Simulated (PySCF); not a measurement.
C7H9N.
Atom-mapped SMILES: `[CH3:1][NH:2][C@:3]12[CH:4]=[CH:5][C@H:6]1[CH:7]=[CH:8]2`

Geometry (GFN2-xTB, Å), atoms numbered from 1 in this order:
```
atom  x, y, z in Å
C1     2.2234    0.1808   -0.1448
N2     1.1335   -0.4100   -0.8962
C3    -0.1677   -0.0756   -0.4131
C4    -0.5512    1.3367    0.0379
C5    -1.0204    0.9320    1.2127
C6    -0.7306   -0.5334    0.9750
C7    -1.8080   -1.2314    0.1747
C8    -1.3394   -0.8391   -1.0041
H9     2.1641   -0.1699    0.8849
H10    3.1653   -0.1562   -0.5747
H11    2.2089    1.2800   -0.1339
H12    1.2040   -0.1621   -1.8793
H13   -0.4941    2.2849   -0.4654
H14   -1.5079    1.4194    2.0367
H15   -0.1692   -1.0990    1.7072
H16   -2.6690   -1.7863    0.4976
H17   -1.6488   -0.9588   -2.0251
```

NICS is the negative of the GIAO shielding at a point without a nucleus: at the ring centre (0) and 1 Å above and below it (1); zz is the component along the ring normal. Level: GIAO PBE0/pcSseg-1 (PySCF, non-relativistic, gas phase) on the GFN2-xTB geometry, one conformer.

Ring bond lengths (Å), with Mayer bond orders in brackets: C3–C4 1.531 (0.95), C4–C5 1.328 (1.79), C5–C6 1.513 (0.99), C6–C3 1.566 (0.95); C3–C6 1.566 (0.95), C6–C7 1.513 (0.99), C7–C8 1.328 (1.81), C8–C3 1.518 (0.99).

Q: Give the NICS values of each ring in ppm.

A: 
```csv
ring,type,NICS(0),"NICS(1), two faces","NICS(1)zz, two faces",rms pucker (Å),"centre to ring atoms, mean (Å)"
C3–C4–C5–C6,"4-membered carbocycle; formal bonds 1 double, 3 single",-0.5,-0.6 / -1.7,-1.7 / 1.8,0.00,1.05
C3–C6–C7–C8,"4-membered carbocycle; formal bonds 1 double, 3 single",-0.1,-0.5 / -1.3,-1.2 / 3.1,0.00,1.05
```

Q: What do they say, and how far can they be read as aromaticity?

A: 
- C3–C4–C5–C6: mean NICS(1)zz 0.1 ppm, near zero. C3, C6 have four or more neighbours; no verdict on aromaticity is drawn. The two faces differ by 3.5 ppm, so no symmetry operation interchanges them.
- C3–C6–C7–C8: mean NICS(1)zz 0.9 ppm, near zero. C3, C6 have four or more neighbours, and the NICS criterion for π rings isn't applied. The two faces differ by 4.3 ppm, so no symmetry operation interchanges them.

Q: At the second NICS(1) probe listed for ring C3–C6–C7–C8, 1 Å off the ring, what do the in-plane components average?

A: The isotropic value is a third of the trace: (3 × -1.3 − (3.1))/2 = -3.5 ppm.

Run time: the PBE0/pcSseg-1 NMR shielding run behind this (17 atoms in its input) took 30 s on one thread (processor not recorded).
